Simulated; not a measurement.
Results of a calculation; reference values are marked as such.
Species: U X. Configuration: [Hg] 6p3. Level of theory: Dirac Kohn-Sham, PBE, spin-unpolarised, spherical densities, finite nucleus; open shells fill j = l - 1/2 first; Fermi nuclear charge, rms radius 5.8571 fm (a radial shooting solver on a logarithmic mesh with Libxc functionals).

Radial electron density D(r) = 4 pi r^2 rho(r):

r (bohr),D(r) (e/bohr)
0.001124,26.67
0.001298,32.03
0.001499,38.25
0.001731,45.41
0.001999,53.55
0.002309,62.65
0.002688,73.22
0.003104,83.98
0.003585,95.19
0.00414,106.5
0.004781,117.3
0.005521,127.0
0.006377,134.8
0.007364,140.2
0.008505,142.7
0.009822,141.9
0.01134,138.5
0.0131,133.3
0.01513,128.1
0.01747,125.2
0.02018,126.6
0.0233,133.5
0.02691,145.5
0.03108,159.9
0.0359,172.4
0.04146,178.1
0.04788,174.4
0.05574,162.1
0.06437,149.3
0.07434,143.7
0.08585,149.7
0.09915,163.2
0.1145,172.6
0.1322,166.5
0.1527,144.4
0.1764,118.8
0.2037,106.1
0.2352,111.2
0.2717,122.4
0.3138,121.9
0.3624,103.3
0.4185,75.89
0.4833,53.81
0.5582,42.93
0.6446,38.80
0.7444,34.43
0.8597,27.40
0.9929,19.72
1.156,13.36
1.335,9.208
1.542,6.027
1.78,3.421
2.056,1.565
2.375,0.5491
2.743,0.1411
3.167,0.02522
3.658,0.002981
4.224,0.0002211

D(r) has 4 maxima, at r = 0.00885, 0.0421, 0.117, 0.292 bohr, and minima at 0.0180, 0.0743, 0.209 bohr, inside which lie 2.07, 10.92, 30.15 electrons.

Run time: the run behind this needed 0.2 s of wall time on one thread (processor not recorded).
